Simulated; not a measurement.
Reaction (cleavage of the Al–Zn bond): `[OH][Al]([F])[ZnH]` + NH₃ → `[NH2][Al]([OH])[F]` + `[ZnH2]`

Isolated molecules relaxed with PBE0-D4/def2-TZVP; ΔE leaves out vibrations. CCSD(T)/CBS adds triple-zeta CCSD(T) − MP2 to the extrapolated MP2 energy (def2 sets, frozen cores). This one scheme is used for every species. Functionals use def2-TZVPP. B3LYP here is the variant with VWN-RPA as its local correlation; programs differ in this. HSE06 is defined as in plane-wave codes. Scalar relativity is left out up to krypton. One conformer a species, not always the lowest.

Is it downhill or uphill in electronic energy at CCSD(T)/CBS, and by how much? (An estimate is asked.)

Computed: Downhill: ΔE = -44.1 kJ/mol.

What do these levels give: BLYP-D4, B3LYP-D4, revPBE, PBE0, r2SCANh, HSE06, LC-ωPBE, RPA@PBE/def2-TZVPP, HF/def2-SVP, MP2/def2-SVP, SCS-MP2/def2-TZVPP, MP2/def2-QZVPP? (An estimate is asked.)

Computed: BLYP-D4 -42.0, B3LYP-D4 -44.6, revPBE -26.4, PBE0 -33.8, r2SCANh -48.8, HSE06 -33.9, LC-ωPBE -47.5, RPA@PBE/def2-TZVPP -47.0, HF/def2-SVP -46.0, MP2/def2-SVP -50.6, SCS-MP2/def2-TZVPP -53.4, MP2/def2-QZVPP -52.8 kJ/mol.

Largest T1 diagnostic among the species: 0.016.

Leaving LDA and LC-ωPBE aside and taking each functional with its dispersion term where it has one, the values, not all of them listed here, spread over 20.2 kJ/mol, from CAM-B3LYP-D4 to PBE-D4. LDA lies −10.4 kJ/mol from PBE without D4. From PBE to PBE0 (25 % exact exchange), in def2-TZVPP and without D4, ΔE moves by −5.4 kJ/mol. The D4 term adds −3.1 kJ/mol with B3LYP and −1.5 kJ/mol with PBE0; it sums over pairs of atoms, weighted by their polarisabilities, and B3LYP, whose exchange is more repulsive, gets the larger term.

Wall-clock times of runs on species here (3 to 7 atoms): BLYP-D4/def2-TZVPP single point (4 runs), 0.46 to 2.7 s each; PBE0-D4/def2-TZVPP single point (4 runs), 0.46 to 3.7 s each; CAM-B3LYP-D4/def2-TZVPP single point (4 runs), 0.56 to 4.3 s each; PBE0-D4/def2-TZVP relaxation (4 runs), 2.4 to 62 s each; CCSD(T)/def2-QZVPP single point, 10 s; PBE0-D4/def2-TZVP vibrational analysis (4 runs), 7.5 s to 2.7 min each. They ran on 2 threads of AMD EPYC 7R13 or Arm Neoverse V1 (where recorded). Some hosts were shared, and the program was a development build.
